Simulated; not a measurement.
Tc(CF3)(CO)5 (TcC6O5F3). The state is a singlet with charge 0. Geometry PBE-D4/def2-SVP; atoms count from 1.

```xyz
15

Tc   -0.247    0.288    0.228
C     1.002   -1.167   -0.895
F     2.029   -0.570   -1.579
F     0.283   -1.848   -1.845
F     1.588   -2.130   -0.122
C    -1.380    1.604    1.188
O    -2.043    2.374    1.743
C     0.302   -0.633    1.908
O     0.632   -1.178    2.869
C    -0.658    1.056   -1.569
O    -0.879    1.481   -2.617
C    -1.744   -1.015    0.021
O    -2.596   -1.781   -0.102
C     1.381    1.436    0.352
O     2.331    2.084    0.421
```

In the def2 sets Tc takes a core potential; there is no spin–orbit coupling.

Question: Estimate the Mulliken populations from the PBE0/def2-TZVP orbitals of the program.

Answer: 
| atom | charge (e) | d electrons |
| --- | --- | --- |
| Tc1 | 0.11 | 5.73 |
| C2 | 0.40 | – |
| F3 | -0.18 | – |
| F4 | -0.19 | – |
| F5 | -0.18 | – |
| C6 | 0.06 | – |
| O7 | -0.09 | – |
| C8 | 0.09 | – |
| O9 | -0.06 | – |
| C10 | 0.08 | – |
| O11 | -0.06 | – |
| C12 | 0.08 | – |
| O13 | -0.06 | – |
| C14 | 0.08 | – |
| O15 | -0.06 | – |
Mulliken values depend strongly on the basis.

Question: And the Mayer bond orders between heavy atoms (over 0.3)?

Answer: Tc1–C2 0.89 (2.22 Å); Tc1–C6 1.04 (1.98 Å); Tc1–C8 0.94 (1.99 Å); Tc1–C10 0.94 (2.00 Å); Tc1–C12 0.94 (2.00 Å); Tc1–C14 0.94 (2.00 Å); C2–F3 1.05 (1.37 Å); C2–F4 1.05 (1.37 Å); C2–F5 1.06 (1.37 Å); C6–O7 2.28 (1.16 Å); C8–O9 2.33 (1.15 Å); C10–O11 2.33 (1.15 Å); C12–O13 2.33 (1.15 Å); C14–O15 2.33 (1.15 Å).
